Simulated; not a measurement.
Reactions of CH6AlNSi, SMILES `[AlH2][N]1C[SiH2]1`.

Calculated with an electronic-structure code (gas phase, PBE0-D4/def2-TZVP geometries, no zero-point term in ΔE). CBS: MP2 limit from def2 TZ/QZ plus the TZ coupled-cluster correction, frozen cores. Double bonds are as drawn, so ΔE can hold a change between cis and trans. Functionals use def2-TZVPP. Each species was taken in one conformer, which may not be the lowest. Close contacts that the SMILES don't draw, and that count in the energies: Al···F 2.00 Å in `FC[S][AlH2]`; Al···F 2.01 Å in `CB(F)[NH][AlH2]`; Al···F 2.08 Å in `C=C(F)[SiH2][O][AlH2]`.

| reaction | MP2/CBS(def2) (eV) | B2PLYP (eV) | HF/CBS(def2) (eV) | CCSD/CBS(def2) (eV) | CCSD(T)/CBS(def2) (eV) |
| --- | --- | --- | --- | --- | --- |
| `[AlH2][N]1C[SiH2]1` + dimethyl ether → `CO[CH2][AlH2]` + `C1N[SiH2]1` | 1.49 | 1.46 | 1.55 | 1.44 | 1.43 |
| `[AlH2][N]1C[SiH2]1` + `FCS` → `FC[S][AlH2]` + `C1N[SiH2]1` | -0.07 | 0.01 | 0.09 | -0.04 | -0.07 |
| `[AlH2][N]1C[SiH2]1` + `CB(N)F` → `CB(F)[NH][AlH2]` + `C1N[SiH2]1` | 0.25 | 0.31 | 0.39 | 0.25 | 0.22 |
| `[AlH2][N]1C[SiH2]1` + `O/C=N/[SiH3]` → `[AlH2][O]/C=N\[SiH3]` + `C1N[SiH2]1` | 0.01 | -0.02 | -0.04 | -0.03 | -0.02 |
| `[AlH2][N]1C[SiH2]1` + `CCCS` → `CCC[S][AlH2]` + `C1N[SiH2]1` | 0.01 | 0.04 | 0.09 | 0.02 | 0.00 |
| `[AlH2][N]1C[SiH2]1` + `C=C(F)[SiH2]O` → `C=C(F)[SiH2][O][AlH2]` + `C1N[SiH2]1` | -0.68 | -0.66 | -0.66 | -0.71 | -0.72 |

Largest T1 diagnostic: 0.015, for `[AlH2][O]/C=N\[SiH3]`.

Wall times of runs on species here (6 to 14 atoms): PBE0-D4/def2-TZVPP single point (14 runs), 1.1 to 5.5 s each; PBE0-D4/def2-TZVP vibrational analysis (9 runs), 36 s to 3.2 min each. They ran on 2 to 4 threads of various AMD EPYC, Arm Neoverse and Intel Xeon processors. The hosts were shared, so the times are rough. The program was a development build.
